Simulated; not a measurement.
Question: Cn, configuration [Rn] 5f14 6d9 7s2 7d1 (a chosen configuration; the ground configuration is not known). Calculated with a radial shooting solver on a logarithmic mesh with Libxc functionals: Dirac Kohn-Sham, PBE, spin-unpolarised, spherical densities, point nucleus; open shells are shared between the two j in proportion to 2j + 1. Some entries of the table are withheld. Estimate them.

| orbital | occ. | eigenvalue (eV) | <r> (bohr) |
|---|---|---|---|
| 1s1/2 | 2 | -192971.2 | 0.009718 |
| 2s1/2 | 2 | -39221.86 | 0.03995 |
| 2p1/2 | 2 | -37968.04 | 0.03114 |
| 2p3/2 | 4 | -27059.82 | 0.04462 |
| 3s1/2 | 2 | -10496.05 | 0.1062 |
| 3p1/2 | 2 | -9945.450 | 0.09848 |
| 3p3/2 | 4 | -7307.017 | 0.1225 |
| 3d3/2 | 4 | -6543.231 | 0.1044 |
| 3d5/2 | 6 | -6095.893 | 0.1109 |
| 4s1/2 | 2 | -2995.981 | 0.2281 |
| 4p1/2 | 2 | -2738.506 | 0.2243 |
| 4p3/2 | 4 | -1987.344 | 0.2682 |
| 4d3/2 | 4 | -1616.220 | 0.2596 |
| 4d5/2 | 6 | -1495.872 | 0.2711 |
| 4f5/2 | 6 | -1008.827 | 0.2504 |
| 4f7/2 | 8 | -973.4513 | 0.2558 |
| 5s1/2 | 2 | -778.2237 | 0.4519 |
| 5p1/2 | 2 | -665.8423 | 0.4606 |
| 5p3/2 | 4 | -451.2703 | 0.5468 |
| 5d3/2 | 4 | -295.9884 | 0.5785 |
| 5d5/2 | 6 | -265.8687 | 0.6041 |
| 6s1/2 | 2 | -144.4129 | 0.9255 |
| 6p1/2 | 2 | -104.7057 | 0.9918 |
| 5f5/2 | 6 | -83.1724 | 0.7031 |
| 5f7/2 | 8 | -76.8636 | 0.7201 |
| 6p3/2 | 4 | -60.3691 | 1.228 |
| 6d3/2 | 3.6 | -17.5048 | (1) |
| 7s1/2 | 2 | -15.6424 | (2) |
| 6d5/2 | 5.4 | -14.1092 | (3) |
| 7p1/2 | 0 | -7.7580 | 2.856 |
| 7p3/2 | 0 | -4.1264 | 3.942 |
| 7d3/2 | 0.4 | -0.7340 | 10.07 |
| 7d5/2 | 0.6 | -0.7077 | 10.35 |

Answer: 
(1) 6d3/2 <r> (bohr): 1.612
(2) 7s1/2 <r> (bohr): 2.306
(3) 6d5/2 <r> (bohr): 1.738

The calculation behind this took 0.3 s of wall time on one thread (processor not recorded).
